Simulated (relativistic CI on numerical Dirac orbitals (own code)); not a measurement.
**One change at a time: Fm⁵⁴⁺**

Base calculation: Dirac-Coulomb-Breit CI, separate exchange-only KLI orbitals for each configuration, a model potential for QED, unscaled Slater integrals.

CI space (outside the closed core [Ar] 3d10): 4s²4p⁶4d¹⁰, 4s²4p⁶4d⁹4f, 4s²4p⁵4d¹⁰4f, 4s4p⁶4d¹⁰4f, 4s²4p⁶4d⁹5s, 4s²4p⁶4d⁹5p, 4s²4p⁶4d⁹5d, 4s²4p⁵4d¹⁰5s, 4s²4p⁶4d⁹5f, 4s²4p⁵4d¹⁰5p, 4s²4p⁶4d⁹5g, 4s²4p⁶4d⁹6s, 4s²4p⁵4d¹⁰5d, 4s4p⁶4d¹⁰5s, 4s²4p⁶4d⁹6p, 4s²4p⁵4d¹⁰5f, 4s²4p⁶4d⁹6d, 4p⁶4d¹⁰4f², 4p⁶4d⁹4f³, 4p⁵4d¹⁰4f³, 4p⁶4d⁹4f²5s, 4p⁶4d⁹4f²5p, 4p⁶4d⁹4f²5d. Double excitations out of closed p, d and f shells are left out; levels of such configurations are missing from the list, as are those of other unlisted configurations, and high levels can miss mixing partners. These lack a partner that the ground configuration has and come out too high: 4s²4p⁵4d¹⁰5s, 4s²4p⁶4d⁹5f, 4s²4p⁵4d¹⁰5p, 4s²4p⁶4d⁹5g, 4s²4p⁶4d⁹6s.

The lowest level and the first level of each name with at least 55 % of one term (blank where a level has no safe partner in the second run):

```tsv
Level	Base (eV)	Shift (eV)
4s²4p⁶4d¹⁰ ¹S0	0.000	0.000
4s²4p⁶4d⁹4f ³P°0	317.653	+0.213
4s²4p⁶4d⁹4f ³P°1	323.156	+0.213
4s²4p⁶4d⁹4f ³F°3	334.282	+0.213
4s²4p⁶4d⁹4f ³H°6	350.638	+0.213
4s²4p⁶4d⁹4f ³F°4	358.639	+0.213
4s²4p⁶4d⁹4f ³G°5	361.348	+0.213
4s²4p⁶4d⁹4f ³D°1	374.938	+0.213
4s²4p⁶4d⁹4f ³H°4	410.575	+0.213
4s²4p⁶4d⁹4f ³G°3	422.059	+0.213
4s²4p⁶4d⁹4f ¹P°1	463.476	+0.213
4s²4p⁵4d¹⁰4f ³D1	708.624	+0.432
4s²4p⁵4d¹⁰4f ³D2	716.737	+0.431
4s²4p⁵4d¹⁰4f ³G5	737.844	+0.431
```

At this charge energies of transitions that change n are usually good to better than 1 %, and those within a shell (Δn = 0) to a few per cent.

**Question.** One thing was changed in a second run, which moved the levels as shown. Which?
A. QED terms removed
B. configuration mixing switched off
C. Breit term removed
D. P86 correlation estimate
E. non-relativistic limit

**Answer.** D. P86 correlation estimate. A correlation estimate moves all levels of a configuration together before mixing; mixed levels move by a weighted share.

LS names give the leading component of a level, which can be under half, so a name can repeat, a term be missing and a line seem to break the LS rules.

Cost: two timed runs behind this took 4.9 s of wall time each, on one thread of AMD EPYC 7R43 (Zen 3). The hosts were shared, so the times are rough.
